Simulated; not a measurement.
C5H14Si⁺, that is SiEtMe3 with one electron fewer. The state is a doublet with charge 1. Geometry PBE-D4/def2-SVP, that of the neutral singlet; atoms count from 1.

```xyz
20

Si    0.319    0.384   -0.006
C     0.022   -1.444   -0.449
C    -1.367   -1.988   -0.080
H     0.815   -2.046    0.048
H     0.204   -1.562   -1.542
H    -1.490   -3.055   -0.362
H    -1.557   -1.916    1.012
H    -2.177   -1.422   -0.587
C     0.078    0.635    1.859
H    -0.962    0.403    2.168
H     0.289    1.685    2.150
H     0.759   -0.020    2.442
C    -0.910    1.478   -0.950
H    -0.752    2.551   -0.715
H    -1.959    1.229   -0.688
H    -0.796    1.352   -2.047
C     2.090    0.859   -0.487
H     2.262    0.716   -1.574
H     2.833    0.239    0.057
H     2.299    1.923   -0.249
```

Question: Estimate the Mulliken populations from the PBE0/def2-TZVP orbitals of the program.

Answer: 
```csv
atom,charge (e),spin (α − β)
Si1,0.25,0.13
C2,-0.18,0.47
C3,-0.40,0.03
H4,0.21,0.02
H5,0.21,0.02
H6,0.23,0.08
H7,0.19,0.01
H8,0.18,0.01
C9,-0.45,0.07
H10,0.17,0.00
H11,0.20,0.02
H12,0.18,0.00
C13,-0.44,0.07
H14,0.20,0.02
H15,0.17,0.00
H16,0.18,0.00
C17,-0.43,0.05
H18,0.17,0.00
H19,0.17,0.00
H20,0.19,0.02
```
Mulliken values depend strongly on the basis.

Question: Where does the spin sit?

Answer: Summed by element: Si 0.13, C 0.68, H 0.19, of 1 unpaired in all. Largest on single atoms: C2 0.47, Si1 0.13, H6 0.08.

Question: And the Mayer bond orders between heavy atoms (over 0.3)?

Answer: Si1–C2 0.64 (1.91 Å); Si1–C9 1.03 (1.90 Å); Si1–C13 1.03 (1.90 Å); Si1–C17 1.06 (1.90 Å); C2–C3 1.07 (1.54 Å).
